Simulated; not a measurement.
The numbers below are computed, except where a source is named.
Effect of the nuclear size on neutral oganesson, [Rn] 5f14 6d10 7s2 7p6. Code: a radial shooting solver on a logarithmic mesh with Libxc functionals. Model: Dirac Kohn-Sham, BLYP, spin-unpolarised, spherical densities, finite nucleus; Fermi nuclear charge, rms radius 6.14 fm. The rms radius is varied about that value; shifts are against it.

rms radius (fm)  total energy shift (eV)  density at nucleus (e/bohr^3)  1s1/2 shift (meV)  2s1/2 shift (meV)  6s1/2 shift (meV)  6p1/2 shift (meV)  7s1/2 shift (meV)  7p1/2 shift (meV)  7p3/2 shift (meV)
5.4112                             -1120                      6.986e+07            -384000             -88600               -515               -100              -90.1              -12.2               3.42
5.9266                              -322                      6.335e+07            -110000             -25400               -148              -28.8              -25.8              -3.50              0.984
6.1352                                 0                      6.104e+07              0.000              0.000              0.000              0.000              0.000              0.000              0.000
6.442                                473                      5.792e+07             162000              37200                216               42.4               37.8               5.15              -1.45
7.1168                              1510                      5.204e+07             517000             119000                689                135                120               16.5              -4.62

Slopes of the eigenvalues against <r^2> in GHz/fm^2, as finite differences over the two radii next to the reference (eigenvalue slopes, not the field-shift constants of lines): 1s1/2 1.03e+07, 2s1/2 2380000, 6s1/2 13800, 6p1/2 2700, 7s1/2 2410, 7p1/2 328, 7p3/2 -92.2.

Cost: 5 timed runs behind this took 0.22 to 0.24 s of wall time each (median 0.23 s), on one thread (processor not recorded).
